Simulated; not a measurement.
Results of a calculation; reference values are marked as such.
The argon ion Ar6+, configuration [He] 2s1 2p6 3s2 3p1 (not the ground configuration).

Level of theory: scalar-relativistic Kohn-Sham, PBEsol, spin-polarised, spherical densities, finite nucleus; open shells are filled with parallel spins first; Fermi nuclear charge, rms radius 3.4274 fm (a radial shooting solver on a logarithmic mesh with Libxc functionals).

Energy parts (eV):
part                      energy
total                 -13754.471
kinetic                13830.099
electron-nucleus      -31297.700
Hartree                 4413.908
exchange-correlation    -700.779

Orbitals (lengths in bohr, moments of r in powers of bohr; <r^-3> diverges for s and p1/2):
| orbital | occ. | eigenvalue (eV) | <r^-3> | <1/r> | <r^2> | <r^4> |
|---|---|---|---|---|---|---|
| 1s up | 1 | -3275.161 | - | 17.69 | 0.009886 | 0.0002520 |
| 1s down | 1 | -3272.068 | - | 17.69 | 0.009888 | 0.0002519 |
| 2s up | 1 | -436.6840 | - | 3.637 | 0.1937 | 0.06599 |
| 2s down | 0 | -431.4721 | - | 3.630 | 0.1945 | 0.06665 |
| 2p up | 3 | -372.2978 | 134.1 | 3.543 | 0.1638 | 0.05513 |
| 2p down | 3 | -367.4463 | 134.3 | 3.542 | 0.1643 | 0.05561 |
| 3s up | 1 | -123.7074 | - | 1.237 | 1.483 | 3.296 |
| 3s down | 1 | -120.8140 | - | 1.230 | 1.503 | 3.399 |
| 3p up | 1 | -106.5530 | 21.12 | 1.164 | 1.591 | 3.932 |
| 3p down | 0 | -103.8281 | 20.92 | 1.156 | 1.618 | 4.084 |

The highest occupied level is 3p up at -106.55 eV. The configuration is held as typed, so some empty levels lie below it. The spin density at the nucleus is 170.3 e/bohr^3 (1s 1.6, 2s 168.5, 3s 0.3). The density falls to 0.001 e/bohr^3 at r = 2.44 bohr. Spin moment in Bohr magnetons: 2.

Run time: the calculation behind this took 0.11 s (wall time) on one thread (processor not recorded).
